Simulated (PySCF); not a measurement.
Spinor energies of Lr⁹⁰⁺ (lawrencium, charge +90)

Start: [Ne] 3s2 3p1; 3p3/2 filled at m_j = +3/2. Calculated with PySCF 2.14 in an even-tempered Gaussian basis (17 s from 42 bohr⁻², ratio 2.4; 15 p from 54 bohr⁻², ratio 2.4; 4 d from 170 bohr⁻², ratio 2.6; 4 f from 260 bohr⁻², ratio 2.6): generalised Hartree-Fock with the X2C-1e Hamiltonian and a Gaussian nucleus; one run each with spin-orbit coupling (SO) screened by Boettger's factors, then bare. This is a chosen level, not necessarily the ground level.

```tsv
spinor shell	electrons	ε, screened SO (eV)	ε, bare SO (eV)	weight of nominal j (bare SO)	rms radius, bare SO (bohr)
1s1/2	2	-163612.8	-163607.0	1.000	0.0127
2s1/2	2	-39489.1	-39487.7	1.000	0.0510
2p1/2	2	-38610.3	-38764.7	1.000	0.0420
2p3/2	4	-31640.9	-31611.1	1.000	0.0528
3s1/2	2	-15878.7	-15878.4	1.000	0.125
3p3/2	1	-13684.1	-13675.5	1.000	0.134
```

```csv
quantity,screened SO,bare SO
E (hartree),-25497.77184,-25504.61112
M_J,3/2,3/2
⟨J²⟩,3.750,3.750
⟨L²⟩,2.159,2.166
⟨S²⟩,0.909,0.916
```

Each row is a mean over spinors that exchange with the open shell spreads, by up to 42.993 eV (3s1/2).

Breit and QED terms are absent; they matter most for the inner s and p1/2 levels.

Densities and radii are taken from the X2C orbitals without a picture-change correction, which distorts them close to the nucleus.
